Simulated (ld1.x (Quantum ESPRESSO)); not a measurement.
**chlorine (Cl): PAW pseudisation with PBE, non-relativistic reference atom.**

The input file (ld1.x (Quantum ESPRESSO) 7.5):

```
&input
   title='Cl', zed=17., rel=0, dft='PBE', iswitch=3,
   config='[Ne] 3s2 3p5 3d-2',
   nld=3, rlderiv=0.90, eminld=-20.0, emaxld=5.0, deld=0.04
 /
 &inputp
   pseudotype=3, lpaw=.true., tm=.true., lloc=-1, rcloc=0.70,
   nlcc=.true., new_core_ps=.true., rcore=0.65,
   which_augfun='BESSEL', rmatch_augfun=0.45,
   file_pseudopw='Cl.UPF', file_wfcaegen='ae.wfc', file_wfcncgen='nc.wfc', file_beta='beta', file_chi='chi', file_wfcusgen='us.wfc'
 /
5
2S  1  0   2.00   0.00  0.70  0.75  0.0
3S  2  0   2.00   0.00  0.70  0.75  0.0
2P  2  1   6.00   0.00  0.60  0.75  0.0
3P  3  1   5.00   0.00  0.60  0.75  0.0
3D  3  2  -2.00   0.35  0.75  0.80  0.0
 &test
   configts(1)='2s2 2p6 3s2 3p5'
 /
```

Command:

```bash
ld1.x < Cl.in > Cl.out
```

Resulting log (shortened: banner, matrices, multipoles, cross overlaps and the repeated all-electron block are left out):

```
Program LD1 v.7.5

     !!!!!!!!!!!!!!!!!!! WARNING !!!!!!!!!!!!!!!!!!!!!!!
     Message from routine ld1_readin:
     US requires at least two energies per channel 3D
     !!!!!!!!!!!!!!!!!!!!!!!!!!!!!!!!!!!!!!!!!!!!!!!!!!!
     --------------------------- All-electron run ----------------------------

     Cl

     atomic number is 17.00
     dft =PBE   lsd =0 sic =0 latt =0  beta=0.20 tr2=1.0E-14
     Exchange-correlation= PBE
                           (   1   4   3   4   0   0   0)
     mesh =1157 r(mesh) = 101.16842 a.u. xmin = -7.00 dx = 0.01250
     1 Ry =  13.60569312 eV

     n l     nl                  e(Ry)          e(Ha)          e(eV)
     1 0     1S 1( 2.00)      -201.4222      -100.7111     -2740.4882
     2 0     2S 1( 2.00)       -18.4465        -9.2232      -250.9770
     2 1     2P 1( 6.00)       -14.0802        -7.0401      -191.5712
     3 0     3S 1( 2.00)        -1.5088        -0.7544       -20.5289
     3 1     3P 1( 5.00)        -0.6328        -0.3164        -8.6096

     final scf error:  2.8E-15 reached in  29 iterations

     Etot =    -919.926989 Ry,    -459.963495 Ha,  -12516.244314 eV

     Ekin =     918.796632 Ry,     459.398316 Ha,   12500.865014 eV
     Encl =   -2188.691798 Ry,   -1094.345899 Ha,  -29778.668944 eV
     Eh   =     405.901845 Ry,     202.950922 Ha,    5522.575937 eV
     Exc  =     -55.933668 Ry,     -27.966834 Ha,    -761.016320 eV

     normalization and overlap integrals

     s(1S/1S) =  1.000000  <r> =   0.0914  <r2> =    0.0112  r(max) =   0.0596
     s(2S/2S) =  1.000000  <r> =   0.4463  <r2> =    0.2367  r(max) =   0.3649
     s(2P/2P) =  1.000000  <r> =   0.4076  <r2> =    0.2070  r(max) =   0.3025
     s(3S/3S) =  1.000000  <r> =   1.5418  <r2> =    2.7674  r(max) =   1.2895
     s(3P/3P) =  1.000000  <r> =   1.8440  <r2> =    4.1038  r(max) =   1.4252

     ------------------------ End of All-electron run ------------------------

     --------------------- Generating PAW atomic setup --------------------

      Generating local potential from pseudized AE potential:
      Matching radius rcloc =   0.7000

      Local pseudo, rcloc= 0.699 Estimated cut-off energy=    49.04 Ry

      Computing core charge for nlcc:

       r > 0.66 : true rho core
      Core charge pseudized with two Bessel functions
      Integrated core pseudo-charge :   0.00
      Wfc-us  2S rcutus= 0.753  Estimated cut-off energy=    93.41 Ry
      Wfc-us  3S rcutus= 0.753  Estimated cut-off energy=   195.07 Ry
      Wfc-us  2P rcutus= 0.753  Estimated cut-off energy=   147.14 Ry
      Wfc-us  3P rcutus= 0.753  Estimated cut-off energy=   285.29 Ry
      Wfc-us  3D rcutus= 0.792  Estimated cut-off energy=   168.29 Ry

     Required augmentation: BESSEL   radius:    0.450000
     Suggested rho cutoff for augmentation: 487.57 Ry

     Estimated PAW energy = -383.606072 Ryd

     ------------------- End of pseudopotential generation -------------------

     Computing logarithmic derivative in   0.90308
     Computing logarithmic derivative in   0.90308
     Computing the partial wave expansion
     R is outside the sphere for l=    0 j= 0.00
     R is outside the sphere for l=    0 j= 0.00
     R is outside the sphere for l=    1 j= 0.00
     R is outside the sphere for l=    1 j= 0.00
     R is outside the sphere for l=    2 j= 0.00

     ---------------------- Testing the pseudopotential ----------------------

     Cl

     atomic number is 17.00   valence charge is 15.00
     dft = SLA  PW   PBX  PBC   lsd =0 sic =0 latt =0  beta=0.20 tr2=1.0E-14
     mesh =1157 r(mesh) = 101.16842 xmin = -7.00 dx = 0.01250

     n l     nl             e AE (Ry)        e PS (Ry)    De AE-PS (Ry)
     1 0     2S   1( 2.00)      -18.44647      -18.44647       -0.00000
     2 1     2P   1( 6.00)      -14.08022      -14.08022       -0.00000
     2 0     3S   1( 2.00)       -1.50885       -1.50885       -0.00000
     3 1     3P   1( 5.00)       -0.63279       -0.63279       -0.00000

     eps = 9.3E-15  iter =  2

     Etot =    -919.926989 Ry,    -459.963495 Ha,  -12516.244314 eV
     Etotps =  -383.606074 Ry,    -191.803037 Ha,   -5219.226529 eV

     Ekin =     370.791455 Ry,     185.395728 Ha,    5044.874751 eV
     Encl =    -943.384583 Ry,    -471.692292 Ha,  -12835.401137 eV
     Ehrt =     244.920722 Ry,     122.460361 Ha,    3332.316182 eV
     Ecxc =     -55.933668 Ry,     -27.966834 Ha,    -761.016325 eV
     (Ecc =      -0.000065 Ry,      -0.000033 Ha,      -0.000888 eV)

     ---------------------- End of pseudopotential test ----------------------
```

The ghost test of this file was not conclusive. Its overlap operator is not positive definite in a basis up to 400 Ry (lowest eigenvalue s -0.37), so the file is unfit for use: the generalised eigenproblem breaks down once the basis is large enough, and its test numbers describe a broken file.

Generation and configuration tests took about 1.1 s on one core of a shared server CPU.
